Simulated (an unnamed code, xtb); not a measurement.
Ligand exchange: HBr + AgF → HF + AgBr

Species: HBr, singlet; AgF, singlet; HF (hydrogen fluoride), singlet; AgBr (silver bromide), singlet. The partners trade Br for F: H–Br and Ag–F bonds give way to H–F and Ag–Br.

Shapes, held fixed at every level: PBE0-D4/def2-TZVP. Programs: unnamed code, xtb 6.7.1. The zero-point and thermal change to 298 K, harmonic and unscaled (PBE0-D4/def2-TZVP), is +8.1 kJ/mol.

Estimate ΔH(298 K) of this reaction.

The highest level, CCSD(T)/def2-TZVPP, gives ΔH(298 K) = -144.1 kJ/mol; the levels span -155.5 to -19.4. GFN1-xTB strays far from the other rows. The column of differences is taken from that level and isn't an error. No measured value is set beside it here. For atoms past krypton def2 sets carry core potentials with scalar relativity. Relativity is left out for Br. Outer-core shells of Ag, Br are correlated, in sets that cover them unevenly. Core time is wall time times threads, on shared x86 and Arm servers, and rough.

```tsv
level	kind	ΔH(298 K) (kJ/mol)	less CCSD(T)/def2-TZVPP	core time (sum over the molecules)
GFN1-xTB	semi-empirical	-19.4	+124.7	–
HF/def2-TZVPP	Hartree–Fock	-155.5	-11.4	–
SPW92/def2-TZVPP	LDA	-140.7	+3.4	3 s
r2SCAN-D4/def2-TZVPP	meta-GGA	-135.7	+8.4	9 s
BHLYP-D4/def2-TZVPP	global hybrid	-149.7	-5.6	4.7 s
PBE0-D4/def2-TZVPP	global hybrid	-146.9	-2.8	4.5 s
wB97X-V/def2-TZVPP	range-separated hybrid	-133.3	+10.8	12 s
MP2/def2-SVP	perturbation theory	-149.6	-5.5	–
CCSD(T)/def2-TZVPP	coupled cluster or CI	-144.1	0.0	17 s
```

Run times: 46 timed runs behind this, on 1 to 2 threads of various AMD EPYC, Arm Neoverse and Intel Xeon processors (where recorded). Among them: PBE0-D4/def2-TZVP vibrational analysis in the unnamed code (4 runs, 2 atoms), 1.2 to 14 s each on 2 threads. Some hosts were shared, and the unnamed code was a development build.
